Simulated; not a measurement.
System: PbO, charge 0, singlet. The singlet is the ground state. PbO (SMILES [O]=[Pb]).
B3LYP-D3(BJ)/def2-TZVP minimum from the program:
```
Pb
O 1 1.9216
```

Total energies in def2-QZVPP, 10 correlated electrons, 10 frozen orbitals. Radicals and triplets start from unrestricted determinants; spin-orbit coupling is neglected. Correlated methods leave the cores frozen (noble-gas shells, and filled d and f shells in the p block). Past Kr the def2 sets carry scalar-relativistic core potentials. Spin-orbit terms, left out, reach several kcal/mol for Br and I, and more for heavier atoms. The T1 diagnostic of OPb ([O]=[Pb], singlet) reaches 0.055 in the sets run. The restricted determinant of OPb ([O]=[Pb], singlet) is unstable towards broken spin symmetry in at least one set run.

```csv
method,program,energy (Eh),minus CCSDT(Q) (mEh)
HF,unnamed code,-266.68732,378.44
MP2,unnamed code,-267.06127,4.50
CCSD,unnamed code,-267.03811,27.66
CCSD(T),unnamed code,-267.06290,2.86
CCSDT(Q),unnamed code,-267.06577,0.00
```

Rough core times of the program's runs on a shared machine: CCSD(T) 20 s, CCSDT(Q) 6 min.
